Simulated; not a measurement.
The mean radii <r> (bohr) of the occupied orbitals of an atom or ion are listed with their occupations. Method: scalar-relativistic Kohn-Sham, BLYP, spin-polarised, spherical densities, finite nucleus; Fermi nuclear charge, rms radius of each element as measured or else 0.836 A^(1/3) + 0.57 fm; computed with a radial shooting solver on a logarithmic mesh with Libxc functionals.

orbital  occ.      <r>
1s up       1  0.01410
1s down     1  0.01410
2s up       1  0.05923
2s down     1  0.05923
2p up       3  0.05486
2p down     3  0.05486
3s up       1   0.1527
3s down     1   0.1527
3p up       3   0.1564
3p down     3   0.1564
3d up       5   0.1421
3d down     5   0.1421
4s up       1   0.3313
4s down     1   0.3314
4p up       3   0.3557
4p down     3   0.3557
4d up       5   0.3694
4d down     5   0.3692
4f up       7   0.3673
4f down     7   0.3667
5s up       1   0.6828
5s down     1   0.6809
5p up       3   0.7555
5p down     3   0.7542
5d up       5   0.8517
5d down     1   0.8526

Name the element and its charge. Open shells, if any, are filled with parallel spins first.

Answer. Z = 90, thorium, charge +16: Th16+ in [Xe] 4f14 5d6. The 1s radius gives Z: for a bare nucleus <r> = (2 gamma + 1)/(2Z) with gamma = sqrt(1 - (Z/c)^2), 0.01393 bohr for Z = 90, and screening makes it slightly larger (0.01410 here). The occupations add up to 74, and the charge is Z minus that.

Time and hardware: the run behind this took 0.28 s on one thread (processor not recorded).
